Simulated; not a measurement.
Species: CH₂O₂, SMILES `O[C]O` (charge 0, multiplicity 3).

Problem. Give a relaxed geometry from PBE0-D3(BJ)/def2-TZVP.

Solution. Several could match; the one computed here: the end point of this relaxation (other conformers can exist; outside a Z-matrix the atoms follow the SMILES, hydrogens last).
Bond lengths (Å): O1–C2 1.339, O1–H4 0.968, C2–O3 1.339, O3–H5 0.968. Angles (°): C2–O1–H4 110.9, O1–C2–O3 124.5, C2–O3–H5 110.9.
